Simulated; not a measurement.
`[BH2][GaH2]` + `FC1C[SiH2][SiH2]1` → `BC1C[SiH2][SiH2]1` + `[F][GaH2]`  (redistribution)

Gas-phase electronic energies from the program, PBE0-D4/def2-TZVP geometries. CBS: MP2 limit from def2 TZ/QZ plus the TZ coupled-cluster correction, frozen cores. DFT in def2-TZVPP. B3LYP here is the variant with VWN-RPA as its local correlation; programs differ in this. For Ga outer-core shells are correlated without core-valence functions, which leaves a few kJ/mol of doubt a bond. Scalar relativity is left out up to krypton.

`[BH2][GaH2]`:

```xyz
6

B    -0.253   -0.918   -0.551
Ga    0.222    0.806    0.482
H    -1.344   -1.412   -0.498
H     0.544   -1.489   -1.240
H     0.035    2.240   -0.142
H     0.796    0.772    1.949
```

`FC1C[SiH2][SiH2]1`:

```xyz
12

F    -1.554   -1.144   -0.740
C    -0.870   -0.698    0.399
C     0.626   -0.983    0.203
Si    1.090    0.532   -0.865
Si   -0.803    1.231    0.308
H    -1.316   -1.205    1.258
H     0.817   -1.990   -0.176
H     1.132   -0.887    1.171
H     0.909    0.314   -2.323
H     2.438    1.114   -0.627
H    -2.000    1.911   -0.250
H    -0.469    1.805    1.642
```

`BC1C[SiH2][SiH2]1`:

Z-matrix (Å, degrees):
```
C
C 1 1.592
B 1 1.976 2 49.7
Si 1 1.913 2 99.8 3 -118.2
H 1 1.088 2 112.5 3 113.6
H 1 1.125 2 111.8 3 -3.3
Si 2 1.889 1 102.4 3 116.3
H 2 1.087 1 112.2 3 -114.2
H 3 1.197 1 110.0 2 113.2
H 3 1.201 1 106.8 2 -115.4
H 4 1.488 1 114.6 2 125.4
H 4 1.489 1 110.7 2 -111.5
H 7 1.487 2 115.5 1 -118.9
H 7 1.490 2 114.8 1 113.8
```

`[F][GaH2]`:

```xyz
4

F     0.105   -1.489    0.662
Ga   -0.008    0.115   -0.051
H     0.851    0.292   -1.336
H    -0.948    1.082    0.724
```

```json
{"level": "ωB97X-V", "ΔE (kJ/mol)": "-207.1"}
{"level": "B2PLYP", "ΔE (kJ/mol)": "-212.3"}
{"level": "B3LYP", "ΔE (kJ/mol)": "-197.2"}
{"level": "HF/def2-TZVPP", "ΔE (kJ/mol)": "-186.7"}
{"level": "SCS-MP2/def2-TZVPP", "ΔE (kJ/mol)": "-224.2"}
{"level": "CCSD/def2-TZVPP", "ΔE (kJ/mol)": "-208.9"}
{"level": "HF/CBS(def2)", "ΔE (kJ/mol)": "-190.7"}
{"level": "MP2/CBS(def2)", "ΔE (kJ/mol)": "-238.5"}
```

(1) What does CCSD(T)/CBS give? (An estimate is asked.)

Largest T1 diagnostic among the species: 0.014.

Results:

(1) Computed: -214.2 kJ/mol. The listed levels differ from it by 7.1, 1.9, 17.0, 27.5, -10.0, 5.3, 23.5, -24.3 kJ/mol.

In def2-TZVPP, CCSD(T) changes the Hartree–Fock value by −27.8 kJ/mol (the triples alone add −5.6 kJ/mol) and MP2 changes it by −52.1 kJ/mol. From PBE to PBE0 (25 % exact exchange), in def2-TZVPP and without D4, ΔE moves by −3.6 kJ/mol. The D4 term adds −6.4 kJ/mol with B3LYP and −3.5 kJ/mol with PBE0; it sums over pairs of atoms, weighted by their polarisabilities, and B3LYP, whose exchange is more repulsive, gets the larger term.

CCSD(T)/CBS has its own doubt, a few kJ/mol and more with outer-core shells, so smaller differences from it don't rank the levels.

Wall-clock times of runs on species here (4 to 14 atoms): PBE0-D4/def2-TZVPP single point (4 runs), 1.4 to 4.3 s each; wB97X-V/def2-TZVPP single point (4 runs), 3.3 to 12 s each; PBE0-D4/def2-TZVP relaxation (4 runs), 8 to 46 s each; PBE0-D4/def2-TZVP vibrational analysis (3 runs), 27 s to 2.9 min each; CCSD(T)/def2-TZVPP single point (4 runs), 6.5 s to 13 min each. They ran on 2 to 4 threads of Arm Neoverse V1 or Arm Neoverse V2 (where recorded). Some hosts were shared with other jobs. The program was a development build.
